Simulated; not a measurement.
Values are calculated unless marked as measured or tabulated.
All-electron atom: the lutetium ion Lu3+ in [Xe] 4f13 5d1 (not the ground configuration). Level of theory: Dirac Kohn-Sham, LDA (Slater exchange, Perdew-Wang correlation), spin-unpolarised, spherical densities, point nucleus; open shells fill j = l - 1/2 first (a radial shooting solver on a logarithmic mesh with Libxc functionals).

X-ray form factor f0, the Fourier transform of the density (f0(0) = 68):

sin(theta)/lambda (1/angstrom)  f0 (electrons)
0.05                                    67.383
0.1                                     65.633
0.15                                    63.014
0.2                                     59.850
0.25                                    56.442
0.3                                     53.019
0.4                                     46.651
0.5                                     41.207
0.6                                     36.625
0.8                                     29.364
1                                       24.035
1.25                                    19.562
1.5                                     16.781
2                                       13.267

Cost: the run behind this took 0.16 s of wall time on one thread (processor not recorded).
